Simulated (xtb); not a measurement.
HKO, charge -1, doublet, geometry from GFN2-xTB (such geometries of metal compounds can be far from the true shape) (a state made from the parent by changing its charge; the spin is typed, not shown lowest).

xtb was given this input:
```
$ xtb mol.xyz --gfn 0 --chrg -1 --uhf 1 --etemp 3000 --json

# file mol.xyz
3

K     -0.00000000    -0.00000000    -1.05363639
O      0.00000000     0.00000000     2.11672093
H      0.00000000     0.00000000     3.08532400
```

Task: What partial charges in atom order does GFN0-xTB (xtb 6.7.1) give?

Result: K1 0.19, O2 -1.36, H3 0.17

Task: What total energy (a free energy at this electronic temperature) does GFN0-xTB give?

Result: -5.4161 Eh
